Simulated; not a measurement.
Start from `FC1([SiH3])C=C1` and change one atom or group to get `CC1(F)C=C1`.

PBE0-D4/def2-TZVP geometries, multiplicity 1.

```json
{"property": "HOMO energy (ωB97M-V/def2-TZVPP) / eV", "`FC1([SiH3])C=C1`": "-10.27"}
{"property": "size of the dipole moment (B3LYP/def2-TZVPP) / D", "`FC1([SiH3])C=C1`": "2.26"}
{"property": "HOMO energy (B3LYP/def2-TZVPP) / eV", "`FC1([SiH3])C=C1`": "-7.86"}
{"property": "LUMO energy (PBE0/def2-TZVPP) / eV", "`FC1([SiH3])C=C1`": "-0.60"}
{"property": "HOMO–LUMO gap (PBE/def2-TZVPP) / eV", "`FC1([SiH3])C=C1`": "5.21"}
{"property": "LUMO energy (B3LYP/def2-TZVPP) / eV", "`FC1([SiH3])C=C1`": "-0.85"}
```

Question: What does the change do to each property? (Estimate.)

Answer: the program gave:
```tsv
property	`CC1(F)C=C1`	shift
HOMO energy (ωB97M-V/def2-TZVPP) / eV	-10.37	-0.10
size of the dipole moment (B3LYP/def2-TZVPP) / D	2.18	-0.08
HOMO energy (B3LYP/def2-TZVPP) / eV	-7.87	-0.01
LUMO energy (PBE0/def2-TZVPP) / eV	-0.25	0.35
HOMO–LUMO gap (PBE/def2-TZVPP) / eV	5.29	0.08
LUMO energy (B3LYP/def2-TZVPP) / eV	-0.52	0.33
```

Dipoles are sizes alone; their direction can turn.

B3LYP here is the variant with VWN-RPA as its local correlation; programs differ in this.

Positive LUMOs are unbound, so they and the gaps depend on the basis.

Wall-clock times of runs on species here (10 atoms): PBE0-D4/def2-TZVPP single point (2 runs), 2.6 to 4 s each on 2 to 4 threads; PBE0-D4/def2-TZVP vibrational analysis, 3.4 min on 2 threads. The processor was Arm Neoverse V1. The hosts were shared, so the times are rough. The program was a development build.
